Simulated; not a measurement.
The thorium ion Th2+, configuration [Rn] 5f(up 0.5, down 0.5) 6d(up 1, down 0) (fractional occupations, a model configuration).

Method: scalar-relativistic Kohn-Sham, r2SCAN, spin-polarised, spherical densities, finite nucleus; meta-GGA in the generalised Kohn-Sham scheme; Fermi nuclear charge, rms radius 5.7848 fm; computed with a radial shooting solver on a logarithmic mesh with Libxc functionals.

Energy parts (eV):
| part | energy |
|---|---|
| total | -719358.90 |
| kinetic | 837636.88 |
| electron-nucleus | -1812539.16 |
| Hartree | 267889.32 |
| exchange-correlation | -12345.93 |

Orbitals (lengths in bohr, moments of r in powers of bohr; r(max) is where P^2 peaks):
| orbital | occ. | eigenvalue (eV) | <1/r> | r(max) | <r^4> | <r> |
|---|---|---|---|---|---|---|
| 1s down | 1 | -110045.3 | 117.9 | 0.008451 | 2.204e-07 | 0.01410 |
| 1s up | 1 | -110045.3 | 117.9 | 0.008451 | 2.204e-07 | 0.01410 |
| 2s up | 1 | -20449.44 | 27.80 | 0.04994 | 0.00003049 | 0.05922 |
| 2s down | 1 | -20449.41 | 27.80 | 0.04994 | 0.00003049 | 0.05922 |
| 2p up | 3 | -17122.38 | 23.49 | 0.04242 | 0.00002718 | 0.05487 |
| 2p down | 3 | -17122.37 | 23.49 | 0.04242 | 0.00002718 | 0.05487 |
| 3s up | 1 | -5145.792 | 10.28 | 0.1411 | 0.001075 | 0.1526 |
| 3s down | 1 | -5145.791 | 10.28 | 0.1411 | 0.001075 | 0.1526 |
| 3p up | 3 | -4213.255 | 9.053 | 0.1433 | 0.001264 | 0.1564 |
| 3p down | 3 | -4213.252 | 9.053 | 0.1433 | 0.001264 | 0.1564 |
| 3d up | 5 | -3372.447 | 8.411 | 0.1172 | 0.0009765 | 0.1423 |
| 3d down | 5 | -3372.434 | 8.411 | 0.1172 | 0.0009765 | 0.1423 |
| 4s up | 1 | -1308.368 | 4.468 | 0.3149 | 0.02202 | 0.3317 |
| 4s down | 1 | -1308.357 | 4.468 | 0.3149 | 0.02202 | 0.3317 |
| 4p up | 3 | -1002.299 | 3.957 | 0.3353 | 0.03026 | 0.3561 |
| 4p down | 3 | -1002.290 | 3.957 | 0.3353 | 0.03026 | 0.3561 |
| 4d up | 5 | -682.4859 | 3.571 | 0.3389 | 0.03857 | 0.3705 |
| 4d down | 5 | -682.4740 | 3.571 | 0.3389 | 0.03857 | 0.3705 |
| 4f up | 7 | -340.6317 | 3.219 | 0.2970 | 0.04701 | 0.3704 |
| 4f down | 7 | -340.6173 | 3.219 | 0.2970 | 0.04700 | 0.3704 |
| 5s up | 1 | -295.5662 | 1.984 | 0.6610 | 0.4201 | 0.6996 |
| 5s down | 1 | -295.5095 | 1.984 | 0.6610 | 0.4204 | 0.6997 |
| 5p up | 3 | -202.5692 | 1.719 | 0.7328 | 0.6901 | 0.7863 |
| 5p down | 3 | -202.5224 | 1.719 | 0.7328 | 0.6909 | 0.7865 |
| 5d up | 5 | -101.1221 | 1.415 | 0.8342 | 1.497 | 0.9324 |
| 5d down | 5 | -101.0976 | 1.415 | 0.8343 | 1.496 | 0.9325 |
| 6s up | 1 | -56.8497 | 0.8383 | 1.429 | 10.74 | 1.565 |
| 6s down | 1 | -56.7229 | 0.8426 | 1.427 | 10.51 | 1.558 |
| 6p up | 3 | -34.7535 | 0.6737 | 1.703 | 24.44 | 1.907 |
| 6p down | 3 | -34.2833 | 0.6814 | 1.693 | 23.40 | 1.888 |
| 6d up | 1 | -13.7780 | 0.4450 | 2.391 | 136.0 | 2.846 |
| 5f up | 0.5 | -13.2779 | 0.8077 | 1.173 | 27.64 | 1.674 |
| 5f down | 0.5 | -12.8808 | 0.8268 | 1.166 | 23.78 | 1.624 |
| 6d down | 0 | -12.6263 | 0.4522 | 2.339 | 137.3 | 2.825 |

The highest occupied level is 5f down at -12.881 eV. Spin moment in Bohr magnetons: 1.

Run on one thread of a shared host, so times are rough (Arm Neoverse N1): 0.42 s of CPU time, 0.42 s wall, 12 iterations on 2299 mesh points.
